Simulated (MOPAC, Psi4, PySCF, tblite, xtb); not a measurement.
Dimer F2 ··· H6Si2 (SMILES FF and [SiH3][SiH3]) at R = 3.60 Å between the centres of mass, closest contact 2.60 Å (a random orientation, not optimised). Geometry in Å and degrees:

```
Si
H 1 1.4832
H 1 1.4832 2 108.63
H 1 1.4832 2 108.63 3 118.00
Si 1 2.3443 2 110.30 4 121.00
H 5 1.4832 1 110.30 2 60.00
H 5 1.4832 6 108.63 1 -121.00
H 5 1.4832 6 108.63 7 -118.00
F 3 2.5965 1 119.48 2 -133.39
F 9 1.3965 3 89.61 1 -102.90
```

GFN2-xTB (tblite); SAPT0/jun-cc-pVDZ, frozen core (Psi4); BLYP/def2-TZVP, counterpoise-corrected (Psi4); BLYP-D3(BJ)/def2-TZVP, counterpoise-corrected (Psi4); PBE/def2-TZVP, counterpoise-corrected (Psi4); PBE-D3(BJ)/def2-TZVP, counterpoise-corrected (Psi4); HF/aug-cc-pVDZ, counterpoise-corrected (Psi4); MP2/aug-cc-pVDZ = DF-MP2/aug-cc-pVDZ, frozen core, counterpoise-corrected (Psi4); SCS-MP2/aug-cc-pVDZ = DF-SCS-MP2/aug-cc-pVDZ, frozen core, counterpoise-corrected in Psi4 1.11; PM3, restricted, heats of formation (MOPAC); AM1, restricted, heats of formation (MOPAC); GFN1-xTB (xtb); RKS-B3LYP/6-31G* = PySCF with restricted B3LYP/6-31G*, spherical d, no counterpoise correction; RKS-B3LYP/3-21G = restricted B3LYP/3-21G, no counterpoise correction run with PySCF; RHF/6-31G* = restricted Hartree-Fock/6-31G*, spherical d, no counterpoise correction (PySCF); RMP2/6-31G* = restricted MP2 (frozen core)/6-31G*, spherical d, no counterpoise correction run with PySCF.

**Question.** What interaction energy does each level give?

**Answer.** 
```csv
method,E_int / kJ/mol
RKS-B3LYP/3-21G,-15.22
RKS-B3LYP/6-31G*,-4.89
RMP2/6-31G*,-4.60
GFN1-xTB,-4.10
GFN2-xTB,-3.23
PBE-D3(BJ)/def2-TZVP,-1.16
MP2/aug-cc-pVDZ,0.30
BLYP-D3(BJ)/def2-TZVP,0.74
RHF/6-31G*,1.27
PBE/def2-TZVP,1.53
SCS-MP2/aug-cc-pVDZ,1.60
SAPT0/jun-cc-pVDZ,2.24
HF/aug-cc-pVDZ,5.64
BLYP/def2-TZVP,5.96
AM1,8.35
PM3,9.86
```
